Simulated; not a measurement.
`C[C@H]1[SiH2][C@@H]1Cl` and `ClC1C[SiH2]1` differ in one atom or group.

PBE0-D4/def2-TZVP geometries, multiplicity 1.

```csv
property,`C[C@H]1[SiH2][C@@H]1Cl`
HOMO–LUMO gap (B3LYP/def2-TZVPP) / eV,6.23
HOMO energy (ωB97M-V/def2-TZVPP) / eV,-9.01
size of the dipole moment (B3LYP/def2-TZVPP) / D,2.09
LUMO energy (ωB97M-V/def2-TZVPP) / eV,1.50
HOMO–LUMO gap (PBE0/def2-TZVPP) / eV,6.66
LUMO energy (B3LYP/def2-TZVPP) / eV,-0.43
```

(1) What does the change do to each property? (Estimate.)

## Answers

(1) The calculation gave: 
```csv
property,`ClC1C[SiH2]1`,shift
HOMO–LUMO gap (B3LYP/def2-TZVPP) / eV,6.33,0.10
HOMO energy (ωB97M-V/def2-TZVPP) / eV,-9.15,-0.14
size of the dipole moment (B3LYP/def2-TZVPP) / D,1.99,-0.10
LUMO energy (ωB97M-V/def2-TZVPP) / eV,1.48,-0.02
HOMO–LUMO gap (PBE0/def2-TZVPP) / eV,6.77,0.11
LUMO energy (B3LYP/def2-TZVPP) / eV,-0.46,-0.03
```

The zero-point energy changes by -74.3 kJ/mol with -9 modes. Dipoles are sizes alone; their direction can turn.

B3LYP here is the variant with VWN-RPA as its local correlation; programs differ in this.

Positive LUMOs are unbound, so they and the gaps depend on the basis.

Wall-clock times of runs on species here (9 to 12 atoms): PBE0-D4/def2-TZVPP single point (2 runs), 2.1 to 4.1 s each; PBE0-D4/def2-TZVP vibrational analysis (2 runs), 86 s to 11 min each. They ran on 2 to 4 threads of Intel Xeon 6975P-C (where recorded). Some hosts were shared, and the program was a development build.
